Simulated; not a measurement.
All-electron atom: the osmium ion Os+ in [Xe] 4f14 5d6 6s1 (the NIST ground configuration).

Calculated with a radial shooting solver on a logarithmic mesh with Libxc functionals: scalar-relativistic Kohn-Sham, PBE, spin-polarised, spherical densities, point nucleus; open shells are filled with parallel spins first (spin-orbit coupling, left out, can overturn this in heavy ions).

Energy parts (hartree):
part                       energy
total                 -17253.6337
kinetic                19128.2419
electron-nucleus      -42744.4832
Hartree                 6700.7110
exchange-correlation    -338.1034

Orbitals (lengths in bohr, moments of r in powers of bohr):
1s up: occ. 1; eigenvalue (hartree) -2715.357; <r^2> 0.0004332; <1/r> 90.51
1s down: occ. 1; eigenvalue (hartree) -2715.357; <r^2> 0.0004332; <1/r> 90.51
2s up: occ. 1; eigenvalue (hartree) -473.1354; <r^2> 0.006639; <1/r> 21.18
2s down: occ. 1; eigenvalue (hartree) -473.1271; <r^2> 0.006639; <1/r> 21.18
2p up: occ. 3; eigenvalue (hartree) -411.9652; <r^2> 0.005532; <1/r> 19.05
2p down: occ. 3; eigenvalue (hartree) -411.9585; <r^2> 0.005532; <1/r> 19.05
3s up: occ. 1; eigenvalue (hartree) -110.3231; <r^2> 0.04298; <1/r> 7.849
3s down: occ. 1; eigenvalue (hartree) -110.3202; <r^2> 0.04297; <1/r> 7.849
3p up: occ. 3; eigenvalue (hartree) -92.36584; <r^2> 0.04388; <1/r> 7.211
3p down: occ. 3; eigenvalue (hartree) -92.36255; <r^2> 0.04388; <1/r> 7.212
3d up: occ. 5; eigenvalue (hartree) -72.32373; <r^2> 0.03637; <1/r> 6.804
3d down: occ. 5; eigenvalue (hartree) -72.31790; <r^2> 0.03637; <1/r> 6.804
4s up: occ. 1; eigenvalue (hartree) -23.50938; <r^2> 0.2104; <1/r> 3.346
4s down: occ. 1; eigenvalue (hartree) -23.50135; <r^2> 0.2104; <1/r> 3.346
4p up: occ. 3; eigenvalue (hartree) -17.62057; <r^2> 0.2400; <1/r> 3.033
4p down: occ. 3; eigenvalue (hartree) -17.61302; <r^2> 0.2400; <1/r> 3.032
4d up: occ. 5; eigenvalue (hartree) -10.31469; <r^2> 0.2769; <1/r> 2.706
4d down: occ. 5; eigenvalue (hartree) -10.30582; <r^2> 0.2766; <1/r> 2.707
4f up: occ. 7; eigenvalue (hartree) -2.20061; <r^2> 0.3848; <1/r> 2.237
4f down: occ. 7; eigenvalue (hartree) -2.18525; <r^2> 0.3796; <1/r> 2.244
5s up: occ. 1; eigenvalue (hartree) -3.68035; <r^2> 1.143; <1/r> 1.330
5s down: occ. 1; eigenvalue (hartree) -3.61357; <r^2> 1.129; <1/r> 1.341
5p up: occ. 3; eigenvalue (hartree) -2.19455; <r^2> 1.561; <1/r> 1.122
5p down: occ. 3; eigenvalue (hartree) -2.10723; <r^2> 1.535; <1/r> 1.134
5d up: occ. 5; eigenvalue (hartree) -0.55949; <r^2> 3.603; <1/r> 0.7479
5d down: occ. 1; eigenvalue (hartree) -0.44894; <r^2> 3.748; <1/r> 0.7463
6s up: occ. 1; eigenvalue (hartree) -0.51415; <r^2> 8.405; <1/r> 0.4645
6s down: occ. 0; eigenvalue (hartree) -0.42468; <r^2> 9.206; <1/r> 0.4432

The highest occupied level is 5d down at -12.216 eV. Spin moment in Bohr magnetons: 5. The density falls to 0.001 e/bohr^3 at r = 4.13 bohr. For comparison, the ionisation energy in NIST's Atomic Spectra Database is 17 eV (semi-empirical). In exact Kohn-Sham theory the highest level is minus the ionisation energy, but local and semilocal functionals leave it too shallow, through self-interaction and a potential that decays too fast; potentials with the right tail come closer. Summed over all electrons, <r^2> = 52.47 bohr^2, which gives a Langevin (diamagnetic) susceptibility term of -41.6 x 10^-6 cm^3/mol.

Timing: the calculation behind this needed 0.28 s of wall time on one thread (processor not recorded).
